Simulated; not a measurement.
**Which method gave which barrier?**

Saddle point of CH8BNO2, singlet (BNH₄O₂ ([NH2][B]([OH])[OH]) + CH₄ → CH₅BO₂ ([CH3][B]([OH])[OH]) + NH₃ (still joined by a long B–N bond); bonds formed: B1–C6, N2–H5; bonds broken: H5–C6; bonds weakened to dative contacts: B1–N2), PBE0-D4/def2-TZVP structure:

B1  (0.024, -0.626, -0.040)
N2  (1.494, -0.096, -0.255)
O3  (-0.415, -1.266, -1.196)
O4  (-0.272, -1.234, 1.190)
H5  (0.590, 0.793, -0.152)
C6  (-0.777, 1.147, 0.036)
H7  (1.887, -0.307, -1.161)
H8  (2.149, -0.267, 0.494)
H9  (-1.232, -1.743, -1.038)
H10  (-0.229, -0.645, 1.942)
H11  (-0.674, 1.749, 0.945)
H12  (-1.762, 0.679, 0.068)
H13  (-0.783, 1.815, -0.833)
(Å)

Program: an electronic-structure code. Basis: def2-TZVPP, with def2-QZVPP for the basis limit. Cores are frozen in the correlated methods. Extrapolation: Hartree–Fock as exp(−7.88 √X), correlation as X^−2.97. Four methods, as single points on the PBE0-D4 structures, gave these electronic barriers from the start structure: 205.7, 258.2, 277.3, 359.9 kJ/mol.

Question: The methods were, in alphabetical order, CCSD(T), HF, r2SCAN-D4, SPW92. Which gave which? (Judge from chemistry; the calculation decides.)

Answer: Computed: SPW92 205.7; r2SCAN-D4 258.2; CCSD(T) 277.3; HF 359.9 kJ/mol. For comparison, CCSD(T) at an estimated basis limit (MP2 extrapolated from triple and quadruple zeta, plus CCSD(T) − MP2 in triple zeta) gives 279.6 kJ/mol.

T1 diagnostic: at most 0.011.

Labels in which every atom is bracketed show which atoms are joined, not bond orders.

For scale, one of the runs: CCSD(T)/def2-TZVPP, 267 basis functions, launched by `dft run in.yaml --threads 8 --pin off --events-out ev --progress --plain --max-ram 19148MiB`. Time: 2 min of wall clock on 8 CPU threads of a Oxide Virtual Turin-like; the host was shared. Peak host memory: 7.4 GiB.
